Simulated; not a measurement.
Reactions of `CS[Si](F)(F)F`.

Computed with an electronic-structure code on PBE0-D4/def2-TZVP structures; ΔE is electronic, products minus reactants. CCSD(T)/CBS adds triple-zeta CCSD(T) − MP2 to the extrapolated MP2 energy (def2 sets, frozen cores). This one scheme is used for every species. Elements past krypton have def2 core potentials. For I, In, Se outer-core shells are correlated without core-valence functions, which leaves a few kJ/mol of doubt a bond. Scalar relativity is left out up to krypton. Each species was taken in one conformer, which may not be the lowest.

```csv
reaction,CCSD/CBS(def2) (kJ/mol),CCSD(T)/CBS(def2) (kJ/mol)
`CS[Si](F)(F)F` + `CC(C)(C)[NH][In]([F])[F]` → `CC(C)(C)N[Si](F)(F)F` + `C[S][In]([F])[F]`,-89,-84
`CS[Si](F)(F)F` + `C[Se][SiH2]O` → `CO[SiH2][Se]C` + `F[Si](F)(F)S`,39,40
`CS[Si](F)(F)F` + tert-butylamine → `CC(C)(C)N[Si](F)(F)F` + CH₃SH,-22,-20
`CS[Si](F)(F)F` + `C1N[SiH2]1` → `CN1C[SiH2]1` + `F[Si](F)(F)S`,16,16
`CS[Si](F)(F)F` + `N=C=O` → `O=C=N[Si](F)(F)F` + CH₃SH,-46,-41
`CS[Si](F)(F)F` + `F[SiH]([SiH3])[SiH2]Cl` → `F[Si](F)(F)[SiH2]Cl` + `CS[SiH](F)[SiH3]`,1,1
`CS[Si](F)(F)F` + HI → `F[Si](F)(F)I` + CH₃SH,-14,-13
```

Largest T1 diagnostic: 0.018, for `N=C=O`.

Wall-clock times of runs on species here: PBE0-D4/def2-TZVP vibrational analysis (12 runs), 3.6 s to 5.1 min each. They ran on 2 to 4 threads of various Arm Neoverse and Intel Xeon processors (where recorded). Some shared hosts; development build.
